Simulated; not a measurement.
Computed with an electronic-structure code on PBE0-D4/def2-TZVP structures; ΔE is electronic, products minus reactants. CCSD(T)/CBS is the MP2 limit (def2-TZVPP, def2-QZVPP) plus CCSD(T) − MP2 in def2-TZVPP, frozen cores. Functionals use def2-TZVPP. B3LYP here is the variant with VWN-RPA as its local correlation; programs differ in this. For Ga outer-core shells are correlated without core-valence functions, which leaves a few kJ/mol of doubt a bond. Scalar relativity is left out up to krypton. One conformer a species, not always the lowest.

`[SiH3][SiH2][GaH2]` + `COBS` → `COB[SiH2][SiH3]` + `[SH][GaH2]`  (redistribution)

| level | ΔE (kJ/mol) | difference from CCSD(T)/CBS |
| --- | --- | --- |
| r2SCAN-D4 | 10.2 | 2.7 |
| PBE0-D4 | 12.8 | 5.3 |
| ωB97X-V | 7.9 | 0.4 |
| ωB97M-V | 9.8 | 2.3 |
| B2PLYP | 7.9 | 0.4 |
| r2SCAN | 10.3 | 2.8 |
| PBE0 | 12.1 | 4.6 |
| B3LYP | 8.2 | 0.7 |
| HF/def2-TZVPP | 4.7 | -2.8 |
| SCS-MP2/def2-TZVPP | 7.8 | 0.3 |
| CCSD/def2-TZVPP | 8.3 | 0.8 |
| CCSD(T)/def2-TZVPP | 8.2 | 0.7 |
| HF/def2-QZVPP | 4.7 | -2.8 |
| MP2/def2-QZVPP | 9.3 | 1.8 |
| SCS-MP2/def2-QZVPP | 7.2 | -0.3 |
| MP2/CBS(def2) | 9.0 | 1.5 |
| CCSD(T)/CBS | 7.5 | 0 |

Largest T1 diagnostic among the species: 0.015.

In def2-TZVPP, CCSD(T) changes the Hartree–Fock value by +3.5 kJ/mol (the triples alone add −0.1 kJ/mol) and MP2 changes it by +4.9 kJ/mol.

CCSD(T)/CBS has its own doubt, a few kJ/mol and more with outer-core shells, so smaller differences from it don't rank the levels.

Wall times of runs on species here (5 to 14 atoms): PBE0-D4/def2-TZVPP single point (4 runs), 1.5 to 4.9 s each on 2 to 4 threads; B97M-V/def2-TZVPP single point (3 runs), 5.5 to 14 s each on 2 threads; PBE0-D4/def2-TZVP relaxation (4 runs), 8.5 to 63 s each on 2 to 4 threads; PBE0-D4/def2-TZVP vibrational analysis (3 runs), 30 s to 3.1 min each on 2 threads. The processor was Arm Neoverse V2 (where recorded). Some hosts were shared, and the program was a development build.
